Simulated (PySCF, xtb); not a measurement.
Ga2(mu-NH2)2(Cl)4 (Cl4Ga2H4N2), SMILES [NH2][Ga]([Cl])[Cl].[NH2][Ga]([Cl])[Cl] (of the two monomers; the molecule is their bridged dimer), neutral, multiplicity 1.

GFN2-xTB run with xtb 6.7.1 at its own geometry gives an orbital gap of 5.40 eV and a dipole moment of 0.06 D.

Geometry optimised at B3LYP-D3(BJ)/def2-SVP. The isomer is the one that the SMILES or the coordinates give; other isomers of the formula were not compared. Other conformers were not sampled.

**Question.** What does PBE/def2-SVP (PySCF) give? (The exact figures need the calculation; the answer reports its results.)

**Answer.** gap 5.62 eV (levels -7.35 and -1.73 eV), dipole 0.00 D.
